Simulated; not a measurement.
The gradient vanishes at this geometry of [La(OH)2]+.

```xyz
5

La     0.0000     0.0000     0.0000
O     -0.3754     0.0000     2.1172
H     -0.5445     0.0000     3.0738
O      0.3754     0.0000    -2.1172
H      0.5445     0.0000    -3.0738
```
Charge +1, spin multiplicity 1.

Question: A frequency calculation with PBE/def2-TZVP with def2 ECPs, restricted follows. What does it show?

Answer: Saddle of order 2, 125i, 125i cm⁻¹. Modes (cm⁻¹): 125i, 125i, 556, 556, 586, 609, 616, 616, 3736, 3739. The lowest imaginary mode moves mainly H3, H5, O4, O2. Stepping along it and relaxing lowers the energy by 14.2 kcal/mol: the bonds are kept, in a shape that is bent, 109° (that point against this one: La–O 2.09 against 2.15 Å; sorted bond angles differing by up to 71°), and the point group is then C2v (minimum). Spin–orbit coupling is left out, which matters for heavy atoms.
